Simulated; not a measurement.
Sn2+, 48 electrons, occupied as [Kr] 4d10 6s2 (not the ground configuration). Method: scalar-relativistic Kohn-Sham, TASK exchange with Perdew-Wang LDA correlation, spin-polarised, spherical densities, finite nucleus; meta-GGA in the generalised Kohn-Sham scheme; Fermi nuclear charge, rms radius 4.6519 fm; computed with a radial shooting solver on a logarithmic mesh with Libxc functionals.

Normalised radial functions P(r) = r R(r), r in bohr:

r	4s	4p	6s
0.001166	0.0629	0.0013	0.0124
0.001358	0.0718	0.0017	0.0141
0.00158	0.0817	0.0022	0.0160
0.00184	0.0928	0.0029	0.0182
0.002142	0.1052	0.0038	0.0207
0.002493	0.1189	0.0049	0.0233
0.002903	0.1339	0.0064	0.0263
0.003352	0.1494	0.0083	0.0293
0.003903	0.1669	0.0109	0.0328
0.004543	0.1855	0.0142	0.0364
0.005289	0.2048	0.0185	0.0402
0.006158	0.2244	0.0241	0.0441
0.007168	0.2436	0.0313	0.0478
0.008345	0.2615	0.0405	0.0513
0.009715	0.2769	0.0522	0.0543
0.01131	0.2881	0.0670	0.0565
0.01317	0.2932	0.0854	0.0575
0.01533	0.2901	0.1081	0.0569
0.01784	0.2760	0.1357	0.0541
0.02077	0.2484	0.1686	0.0487
0.02418	0.2049	0.2068	0.0401
0.02815	0.1436	0.2499	0.0280
0.03278	0.0641	0.2964	0.0124
0.03785	-0.0269	0.3416	-0.0055
0.04407	-0.1354	0.3865	-0.0268
0.0513	-0.2488	0.4229	-0.0491
0.05972	-0.3551	0.4432	-0.0699
0.06952	-0.4380	0.4384	-0.0860
0.08094	-0.4788	0.3988	-0.0936
0.09422	-0.4592	0.3165	-0.0893
0.1097	-0.3655	0.1874	-0.0702
0.1277	-0.1952	0.0152	-0.0360
0.1487	0.0381	-0.1864	0.0104
0.1731	0.3012	-0.3919	0.0621
0.2015	0.5421	-0.5647	0.1082
0.2346	0.6987	-0.6627	0.1361
0.2731	0.7144	-0.6479	0.1340
0.3179	0.5565	-0.4983	0.0959
0.3701	0.2334	-0.2194	0.0251
0.4274	-0.1751	0.1294	-0.0592
0.4975	-0.6319	0.5285	-0.1447
0.5792	-1.0188	0.8868	-0.2013
0.6743	-1.2490	1.1309	-0.2057
0.785	-1.2854	1.2196	-0.1481
0.9139	-1.1483	1.1534	-0.0362
1.064	-0.9033	0.9717	0.1039
1.239	-0.6292	0.7341	0.2350
1.442	-0.3878	0.4976	0.3194
1.679	-0.2096	0.3003	0.3307
1.954	-0.0972	0.1585	0.2604
2.275	-0.0372	0.0709	0.1164
2.648	-0.0114	0.0263	-0.0822
3.083	-0.0027	0.0078	-0.2978
3.589	-0.0006	0.0022	-0.4782
4.178	-0.0001	0.0005	-0.5715
4.826	0.0000	0.0001	-0.5576
5.618	0.0000	0.0000	-0.4517
6.54	0.0000	0.0000	-0.3023
7.613	0.0000	0.0000	-0.1652
8.863	0.0000	0.0000	-0.0726
10.32	0.0000	0.0000	-0.0252
12.01	0.0000	0.0000	-0.0068
13.98	0.0000	0.0000	-0.0014

4s: eigenvalue -166.93 eV, 3 radial nodes at r = 0.0364, 0.145, 0.403 bohr, <r> = 0.824 bohr, 90 % of the charge inside 1.19 bohr. 4p: eigenvalue -121.59 eV, 2 radial nodes at r = 0.129, 0.406 bohr, <r> = 0.889 bohr, 90 % of the charge inside 1.31 bohr. 6s: eigenvalue -12.984 eV, 5 radial nodes at r = 0.0363, 0.144, 0.387, 0.952, 2.49 bohr, <r> = 4.54 bohr, 90 % of the charge inside 6.33 bohr.

The calculation behind this took 0.42 s of wall time on one thread (processor not recorded).
